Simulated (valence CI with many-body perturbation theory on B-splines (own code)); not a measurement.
Es LXIX: magnetic and hyperfine properties of the levels

Calculated by relativistic CI+MBPT: three valence electrons over a frozen Dirac-Fock core [Ar] 3d10, a basis of 11 s, 11 p, 10 d, 8 f, 5 g, 2 h functions for each j, with the one-electron correlation potential Σ1, the two-electron term Σ2, the three-electron term Σ3, Breit, model QED; selected CI, second order for the rest, scaled by the run's own slope (own B-spline code, finite nucleus).

The last digits are not significant, and no measured levels were compared; by estimate large intervals hold to a few tenths of a per cent, small ones and those within an open d or f shell to about a per cent.

A/g_I is the dipole constant over the nuclear g factor μ/I (μ in nuclear magnetons, uniformly magnetised nucleus), B/Q the quadrupole constant per barn. Both hold the static response of the core; the bare values leave it out. Large factors of s and p1/2 electrons are usually good to 5 to 10 %; those of open d and f shells near neutrality can be off by tens of per cent, and small factors of p3/2, d and f electrons come from cancelling terms and can be off by a factor of two or in sign, in half-filled shells by more. B is blank for J = 1/2, where it vanishes, and for nearly pure S terms. Energies count from the lowest level.

Levels are named by their leading jj configuration (3d3/2^4 stands for four electrons in 3d with j = 3/2), which in mixed levels can hold well under half, so a name can repeat and another be missing. Letters in brackets count levels of one name in rising energy.

| Level | E (eV) | g | A/g_I (MHz) | A/g_I bare | B/Q (MHz/b) | B/Q bare |
| --- | --- | --- | --- | --- | --- | --- |
| (4s^2 4p1/2) J=1/2 | 0.0 | 0.650 | 3270000 | 3190000 |  |  |
| (4s 4p1/2^2) J=1/2 | 169.8 | 2.053 | 8760000 | 8530000 |  |  |
| (4s^2 4p3/2) J=3/2 | 473.4 | 1.323 | 191000 | 184000 | 423000 | 413000 |
| (4s 4p1/2 4p3/2) J=3/2 [a] | 621.2 | 1.623 | 1760000 | 1710000 | 346000 | 338000 |
| (4s 4p1/2 4p3/2) J=5/2 | 634.7 | 1.330 | 2510000 | 2450000 | 370000 | 361000 |
| (4s 4p1/2 4p3/2) J=3/2 [b] | 652.0 | 1.009 | 200000 | 194000 | 206000 | 201000 |
| (4s 4p1/2 4p3/2) J=1/2 | 654.7 | 1.293 | -3660000 | -3570000 |  |  |
| (4s^2 4d3/2) J=3/2 | 729.3 | 0.800 | 71400 | 72600 | 79800 | 79200 |
| (4s^2 4d5/2) J=5/2 | 820.3 | 1.193 | 56100 | 56300 | 77800 | 76600 |
| (4p1/2^2 4p3/2) J=3/2 | 820.7 | 1.310 | 219000 | 211000 | 398000 | 389000 |
| (4s 4p1/2 4d3/2) J=3/2 [a] | 864.0 | 0.512 | -720000 | -699000 | 78100 | 77200 |
| (4s 4p1/2 4d3/2) J=5/2 | 877.0 | 1.015 | 2450000 | 2380000 | 51700 | 51700 |
| (4s 4p1/2 4d3/2) J=1/2 | 896.7 | 0.420 | -3840000 | -3740000 |  |  |
| (4s 4p1/2 4d3/2) J=3/2 [b] | 900.6 | 1.245 | 2380000 | 2320000 | 52600 | 51800 |
| (4s 4p1/2 4d5/2) J=5/2 [a] | 969.9 | 1.357 | 797000 | 780000 | 75600 | 74400 |
| (4s 4p1/2 4d5/2) J=7/2 | 980.4 | 1.232 | 1730000 | 1690000 | 36200 | 36000 |
| (4s 4p1/2 4d5/2) J=5/2 [b] | 989.2 | 1.032 | -17400 | -14300 | 80500 | 79100 |
| (4s 4p1/2 4d5/2) J=3/2 | 991.6 | 1.115 | -2260000 | -2200000 | 39100 | 38700 |
| (4p1/2^2 4d3/2) J=3/2 | 1058.6 | 0.782 | 97000 | 95100 | 78500 | 77900 |
| (4s^2 4f5/2) J=5/2 | 1079.3 | 0.849 | 15000 | 17200 | 26400 | 23900 |
| (4s 4p3/2^2) J=5/2 | 1101.9 | 1.444 | 1910000 | 1860000 | 57800 | 56500 |
| (4s^2 4f7/2) J=7/2 | 1109.3 | 1.136 | 28900 | 29900 | 27000 | 23100 |
| (4s 4p3/2^2) J=1/2 | 1127.4 | 1.954 | 8800000 | 8570000 |  |  |
| (4s 4p3/2^2) J=3/2 | 1132.0 | 1.191 | -1520000 | -1490000 | -46300 | -45300 |
| (4p1/2^2 4d5/2) J=5/2 | 1162.4 | 1.188 | 1040 | 4940 | 64900 | 63900 |
| (4s 4p1/2 4f5/2) J=5/2 [a] | 1227.6 | 0.702 | -511000 | -496000 | 23500 | 21100 |
| (4s 4p1/2 4f5/2) J=7/2 | 1238.4 | 0.993 | 1690000 | 1650000 | -9450 | -11000 |
| (4s 4p1/2 4f5/2) J=5/2 [b] | 1245.4 | 1.060 | 1180000 | 1150000 | 46400 | 44000 |
| (4s 4p1/2 4f5/2) J=3/2 | 1246.1 | 0.647 | -2370000 | -2300000 | 1040 | -8.12 |
| (4s 4p1/2 4f7/2) J=7/2 [a] | 1259.9 | 1.220 | 393000 | 385000 | 19400 | 15600 |
| (4s 4p1/2 4f7/2) J=9/2 | 1271.1 | 1.180 | 1340000 | 1310000 | -21100 | -24000 |
| (4s 4p1/2 4f7/2) J=7/2 [b] | 1274.7 | 1.053 | 45600 | 46700 | 53300 | 49200 |
| (4s 4p1/2 4f7/2) J=5/2 | 1277.0 | 1.063 | -1620000 | -1570000 | 482 | -2020 |
| (4p1/2 4p3/2^2) J=3/2 | 1287.5 | 1.446 | -393000 | -385000 | 15300 | 15000 |
| (4p1/2 4p3/2^2) J=5/2 | 1289.4 | 1.181 | 851000 | 827000 | 13600 | 13400 |
| (4p1/2 4p3/2^2) J=1/2 | 1301.7 | 0.655 | 3290000 | 3200000 |  |  |
| (4s 4p3/2 4d3/2) J=3/2 [a] | 1350.4 | 1.277 | 941000 | 916000 | -1860 | -2520 |
| (4s 4p3/2 4d3/2) J=1/2 [a] | 1350.7 | 2.219 | 4140000 | 4030000 |  |  |
| (4s 4p3/2 4d3/2) J=5/2 [a] | 1351.3 | 1.226 | 1210000 | 1180000 | 170000 | 166000 |
| (4s 4p3/2 4d3/2) J=7/2 | 1357.2 | 1.215 | 1370000 | 1330000 | 476000 | 466000 |

Cost: the calculation behind this took 75 s on one thread of Arm Neoverse V2. The host was shared with other jobs, which can slow a run.
